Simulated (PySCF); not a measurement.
C7H5ClO.
InChI=1S/C7H5ClO/c8-6-4-2-1-3-5-7(6)9/h1-5H

Method: PySCF, PBE0-D3(BJ)/def2-SVP geometry optimisation, gas phase.

Masses are those of the commonest isotopes; rigid-rotor values at the optimised geometry. 

(1) What are A, B and C (MHz)?

(2) What kind of rotor is it?

(3) Is it planar, by Δ = Ic − Ia − Ib?

(4) Give the coordinates in the principal-axis frame, origin at the centre of mass.

(5) Where do the levels up to J = 5 lie, in MHz?

(6) Which lines would a microwave search look for?

Answers

(1) Ia = 206.55, Ib = 431.52, Ic = 638.07 u·Å²; 505379 MHz·u·Å²/I gives A = 2447, B = 1171, C = 792.0 MHz.

(2) An asymmetric top: κ = (2 × 1171 − 2447 − 792.0)/(2447 − 792.0) = -0.54.

(3) Planar: Δ = Ic − Ia − Ib = 0.00 u·Å². For a rigid frame Δ = −2 Σ m c², so it vanishes when all atoms lie in the ab plane; here none is more than 0.01 Å from it.

(4) The sense of each axis is arbitrary; atoms in the order of the calculation.
| atom | mass (u) | a (Å) | b (Å) | c (Å) |
| --- | --- | --- | --- | --- |
| O1 | 15.995 | 1.043 | 1.959 | -0.005 |
| C2 | 12.000 | 0.187 | 1.093 | -0.001 |
| C3 | 12.000 | -1.228 | 1.474 | 0.003 |
| C4 | 12.000 | -2.381 | 0.751 | 0.003 |
| C5 | 12.000 | -2.575 | -0.662 | -0.001 |
| C6 | 12.000 | -1.610 | -1.627 | -0.002 |
| C7 | 12.000 | -0.194 | -1.472 | -0.001 |
| C8 | 12.000 | 0.576 | -0.344 | 0.000 |
| Cl9 | 34.969 | 2.285 | -0.563 | 0.002 |
| H10 | 1.008 | -1.322 | 2.564 | 0.006 |
| H11 | 1.008 | -3.303 | 1.342 | 0.005 |
| H12 | 1.008 | -3.614 | -1.002 | -0.002 |
| H13 | 1.008 | -1.953 | -2.665 | -0.004 |
| H14 | 1.008 | 0.374 | -2.407 | -0.001 |

(5) Above 0(0,0):
J = 1: 1(0,1) 1963, 1(1,1) 3239, 1(1,0) 3618
J = 2: 2(0,2) 5817, 2(1,2) 6786, 2(1,1) 7923, 2(2,1) 11750, 2(2,0) 11823
J = 3: 3(0,3) 11432, 3(1,3) 12065, 3(1,2) 14331, 3(2,2) 17640, 3(2,1) 17987, 3(3,1) 25007, 3(3,0) 25016
J = 4: 4(0,4) 18677, 4(1,4) 19037, 4(1,3) 22767, 4(2,3) 25435, 4(2,2) 26389, 4(3,2) 32983, 4(3,1) 33044, 4(4,1) 43132, 4(4,0) 43132
J = 5: 5(0,5) 27481, 5(1,5) 27665, 5(1,4) 33119, 5(2,4) 35090, 5(2,3) 37049, 5(3,3) 42969, 5(3,2) 43203, 5(4,2) 53108, 5(4,1) 53116, 5(5,1) 66146, 5(5,0) 66146
The levels of one J sum to (2J + 1)J(J + 1)(A + B + C)/3.

(6) The dipole components are |μa| = 3.98 D, |μb| = 2.75 D, |μc| = 0.00 D; the mirror of this Cs structure is the ab plane, so μc vanishes by symmetry (the 0.01 D computed is a residue) and there are no c-type lines. Intensities carry the squares of the components, which stand as 1.00 : 0.48 (a : b). Some lines, for components of 0.1 D or more:

| type | branch | J(Ka,Kc) | MHz | lower level (cm⁻¹) |
| --- | --- | --- | --- | --- |
| a | Q | 5(2,3) ← 5(2,4) | 1958 | 1.170 |
| a | Q | 3(1,2) ← 3(1,3) | 2266 | 0.402 |
| b | R | 1(1,1) ← 0(0,0) | 3239 | 0.000 |
| a | R | 2(1,2) ← 1(1,1) | 3547 | 0.108 |
| b | Q | 4(2,2) ← 4(1,3) | 3622 | 0.759 |
| b | Q | 3(2,1) ← 3(1,2) | 3656 | 0.478 |
| a | Q | 4(1,3) ← 4(1,4) | 3730 | 0.635 |
| a | R | 2(0,2) ← 1(0,1) | 3854 | 0.065 |
| b | R | 5(2,3) ← 4(3,2) | 4066 | 1.100 |
| a | R | 3(1,2) ← 2(1,1) | 6408 | 0.264 |
| a | R | 4(1,4) ← 3(1,3) | 6972 | 0.402 |
| b | Q | 3(3,0) ← 3(2,1) | 7029 | 0.600 |
| a | R | 4(0,4) ← 3(0,3) | 7245 | 0.381 |
| a | R | 4(3,1) ← 3(3,0) | 8027 | 0.834 |
| b | Q | 4(4,0) ← 4(3,1) | 10089 | 1.102 |
| b | Q | 4(4,1) ← 4(3,2) | 10149 | 1.100 |
| a | R | 5(2,3) ← 4(2,2) | 10660 | 0.880 |
| b | R | 5(2,4) ← 4(1,3) | 12323 | 0.759 |
| b | Q | 5(5,0) ← 5(4,1) | 13030 | 1.772 |
| b | Q | 5(5,1) ← 5(4,2) | 13038 | 1.772 |
| b | R | 4(3,2) ← 3(2,1) | 14996 | 0.600 |
| b | R | 5(3,2) ← 4(2,3) | 17767 | 0.848 |
| b | R | 5(2,3) ← 4(1,4) | 18012 | 0.635 |
| b | R | 4(4,1) ← 3(3,0) | 18115 | 0.834 |
| b | R | 4(4,0) ← 3(3,1) | 18125 | 0.834 |
| b | R | 5(4,1) ← 4(3,2) | 20134 | 1.100 |

Stationary, but not proved a minimum. No vibrational averaging or centrifugal distortion is included, and the geometry carries the error of its method. Quadrupole hyperfine structure (35Cl) is left out.

On AMD EPYC 7R43, one thread, shared host with 256 logical CPUs at a one-minute load of 297, this took 90 s and 0.72 GiB of memory at its peak. These figures are those of the optimisation.
